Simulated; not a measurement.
A structure relaxed at PBE-D4/def2-SVPD, charge -1, doublet:

```xyz
7

C    -0.204    1.409    0.253
Si    1.067   -1.657   -0.473
Si    0.574   -0.847   -2.580
Si   -0.785    0.145   -0.970
Si    0.082    0.128    1.719
Si    0.382    2.501    1.502
Si   -1.116   -1.679    0.549
```

(1) Give its formula.

(2) Summarise the bond lengths by kind (pairs closer than 1.2 times the sum of covalent radii, bridged metal pairs left out).

Results:

(1) Si₆C⁻.

(2) 7 × Si–Si 2.31 to 2.63 Å; 3 × C–Si 1.76 to 1.97 Å.

Another isomer (doublet) lies 0.83 eV lower at PBE0-D4/def2-TZVPD; other spin states weren't run for this one.

Cost: the PBE-D4/def2-SVPD relaxation behind this (7 atoms in its input) took 34 s of wall time on 4 threads of Arm Neoverse V1. The host was shared, so the time is rough. The program was a development build.
